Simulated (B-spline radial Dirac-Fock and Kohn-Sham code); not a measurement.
**How the binding energies of Pu⁷⁺ add up**

System: plutonium as Pu⁷⁺, [Xe] 4f14 5d10 5f3 6s2 6p4; nuclear rms radius 5.8948 fm (A = 244).

The computed values come from a radial atomic solver: relaxed Dirac-Fock hole states (ΔSCF) with Breit and QED corrections and a finite nucleus. The model has no electron correlation. Energies are counted from the vacuum level. Subshells whose hole state is unreliable or did not converge are left out.

All terms are in eV, carry their sign (relaxation lowers the binding energy) and add up to the binding energy; ⟨r⟩ is the mean radius of the orbital in the initial state.

| subshell | −ε (Koopmans) | relaxation | Gaunt | retardation | QED | binding energy | ⟨r⟩ (bohr) |
| --- | --- | --- | --- | --- | --- | --- | --- |
| K (1s) | 122782.7 | -103.66 | -572.93 | 55.55 | -276.67 | 121885.0 | 0.013 |
| L1 (2s) | 23389.7 | -60.90 | -70.38 | 5.51 | -46.40 | 23217.5 | 0.055 |
| L2 (2p1/2) | 22549.0 | -66.89 | -118.56 | 11.14 | -4.09 | 22370.6 | 0.044 |
| L3 (2p3/2) | 18283.3 | -60.39 | -74.30 | 17.91 | -6.15 | 18160.3 | 0.055 |
| M1 (3s) | 6102.8 | -33.35 | -14.01 | 1.10 | -10.90 | 6045.6 | 0.142 |
| M2 (3p1/2) | 5720.5 | -35.01 | -23.60 | 1.80 | -1.28 | 5662.4 | 0.134 |
| M3 (3p3/2) | 4722.2 | -31.44 | -14.28 | 3.64 | -1.65 | 4678.5 | 0.152 |
| M4 (3d3/2) | 4122.6 | -35.23 | -10.50 | 1.03 | 0.76 | 4078.6 | 0.131 |
| M5 (3d5/2) | 3924.0 | -34.06 | -7.37 | 1.13 | 0.27 | 3884.0 | 0.137 |
| N1 (4s) | 1690.9 | -14.27 | -3.22 | 0.25 | -2.91 | 1670.7 | 0.309 |
| N2 (4p1/2) | 1516.1 | -14.45 | -5.55 | 0.40 | -0.27 | 1496.2 | 0.307 |
| N3 (4p3/2) | 1249.7 | -12.63 | -3.01 | 0.87 | -0.38 | 1234.5 | 0.343 |
| N4 (4d3/2) | 971.3 | -12.94 | -1.72 | 0.14 | 0.23 | 957.0 | 0.339 |
| N5 (4d5/2) | 922.3 | -12.40 | -0.97 | 0.17 | 0.12 | 909.2 | 0.349 |
| N6 (4f5/2) | 555.2 | -13.31 | 0.09 | -0.10 | 0.22 | 542.1 | 0.337 |
| N7 (4f7/2) | 542.4 | -13.02 | 0.43 | -0.10 | 0.17 | 529.9 | 0.342 |
| O1 (5s) | 465.5 | -4.64 | -0.70 | 0.05 | -0.72 | 459.4 | 0.642 |
| O2 (5p1/2) | 393.7 | -4.39 | -1.19 | 0.07 | -0.04 | 388.2 | 0.667 |
| O4 (5d3/2) | 219.9 | -3.09 | -0.20 | 0.01 | 0.07 | 216.7 | 0.818 |
| O5 (5d5/2) | 209.9 | -2.88 | -0.05 | 0.02 | 0.05 | 207.1 | 0.844 |
| O6,7 (5f) | 96.83 | -1.48 | 0.14 | -0.02 | 0.04 | 95.50 | 1.130 |
| P1 (6s) | 142.5 | -0.71 | -0.15 | 0.01 | -0.17 | 141.4 | 1.347 |
| P2,3 (6p) | 109.4 | -0.49 | -0.16 | 0.03 | -0.01 | 108.8 | 1.604 |

For the deepest level, K (1s), the Breit terms make up -0.424 % of the binding energy, QED -0.227 % and orbital relaxation -0.085 %.

Going to the tabulated ground configuration of the next ion removes an electron from P2,3 (6p), computed at 108.8 eV. NIST lists 109 ± 5 eV as the ionisation energy of this species (theoretical), +0.20 eV from the computed value, within the stated uncertainty.
